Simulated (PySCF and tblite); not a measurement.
5 regioisomers of C₅H₅BrOSi:

| isomer | SMILES |
| --- | --- |
| A | [O:1]=[CH:2][C:3]1=[CH:4][SiH2:5][C:6]([Br:7])=[CH:8]1 |
| B | [O:1]=[CH:2][C:3]1=[C:4]([Br:5])[SiH2:6][CH:7]=[CH:8]1 |
| C | [O:1]=[CH:2][Si@@H:3]1[CH:4]=[CH:5][C:6]([Br:7])=[CH:8]1 |
| D | [O:1]=[CH:2][C:3]1=[CH:4][Si@H:5]([Br:6])[CH:7]=[CH:8]1 |
| E | [O:1]=[CH:2][C:3]1=[CH:4][CH:5]=[CH:6][Si@@H:7]1[Br:8] |

Computed spectrum of one of them (conformer average at 298.15 K; GFN1-xTB geometries, energies BP86/pcSseg-1 (IEF-PCM, benzene) (D3(BJ) added where defined), GIAO shieldings BP86/pcSseg-1 (IEF-PCM, benzene); references on GFN2-xTB geometries), in ppm: ¹H (against TMS): 10.19 (1H), 8.09 (1H), 7.25 (1H), 6.68 (1H). ¹³C (against TMS): 193.5 (1C), 165.3 (1C), 157.2 (1C), 156.8 (1C), 138.4 (1C). ²⁹Si (against TMS): 3.9 (1Si). Of the H, only those on carbon are given.

(1) Which isomer is it?

Spin–orbit effects of the heavy atoms on shieldings are missing. At a carbon that bears Br the missing effect is some 10 ppm, beside I tens of ppm. Unscaled ²⁹Si shifts at such levels can be off by tens of ppm; differences between conformers or isomers are more reliable. Shifts are unscaled: against experiment ¹³C can be off by 15 ppm or more and ¹H by 0.8 ppm. The search found a single conformer for at least one isomer; other rotamers may be missing.

Answers

(1) D. Signals are matched in order of shift, without assignment. After a straight-line scaling (slope 0.85 to 1.15) of computed carbon shifts, the largest errors are A 8.3 ppm (at 156.8), B 11.8 ppm (at 165.3), C 37.0 ppm (at 193.5), D 3.9 ppm (at 157.2), E 8.7 ppm (at 156.8). Assigned: ¹H (against TMS): 10.19 (H2, 1H), 8.09 (H8, 1H), 7.25 (H4, 1H), 6.68 (H7, 1H). ¹³C (against TMS): 193.5 (C2), 165.3 (C3), 157.2 (C8), 156.8 (C4), 138.4 (C7). ²⁹Si (against TMS): 3.9 (Si5). For comparison, at another level (GFN2-xTB geometries, energies B3LYP/def2-SVP (IEF-PCM, acetonitrile) (D3(BJ) added where defined), GIAO shieldings mPW1PW91/pcSseg-1 (IEF-PCM, acetonitrile)) the isomers give: A: ¹H (against TMS): 9.82 (H2, 1H), 7.75 (H8, 1H), 7.57 (H4, 1H). ¹³C (against TMS): 197.8 (C2), 164.4 (C3), 163.0 (C4), 153.9 (C8), 151.2 (C6). ²⁹Si (against TMS): -36.3 (Si5). B: ¹H (against TMS): 10.37 (H2, 1H), 7.79 (H8, 1H), 6.42 (H7, 1H). ¹³C (against TMS): 194.3 (C2), 181.0 (C4), 157.6 (C3), 155.6 (C8), 133.1 (C7). ²⁹Si (against TMS): -30.8 (Si6). C: ¹H (against TMS): 11.65 (H2, 1H), 7.39 (H5, 1H), 6.59 (H4, 1H), 6.53 (H8, 1H). ¹³C (against TMS): 247.3 (C2), 163.4 (C5), 162.1 (C6), 136.5 (C4), 134.4 (C8). ²⁹Si (against TMS): -37.3 (Si3). D: ¹H (against TMS): 9.98 (H2, 1H), 7.84 (H8, 1H), 7.45 (H4, 1H), 6.48 (H7, 1H). ¹³C (against TMS): 199.2 (C2), 162.9 (C3), 161.9 (C4), 154.4 (C8), 137.8 (C7). ²⁹Si (against TMS): 4.3 (Si5). E: ¹H (against TMS): 9.95 (H2, 1H), 8.06 (H4, 1H), 7.64 (H5, 1H), 7.11 (H6, 1H). ¹³C (against TMS): 198.8 (C2), 172.9 (C4), 156.2 (C5), 152.4 (C6), 149.8 (C3). ²⁹Si (against TMS): -3.5 (Si7). H not on carbon is left out.

Timing: the run behind this (13 atoms in its input) took 10 min of wall time on one thread of Intel Xeon Platinum 8259CL, with a peak memory of 1.1 GiB. The host was shared with other jobs, which can slow a run.
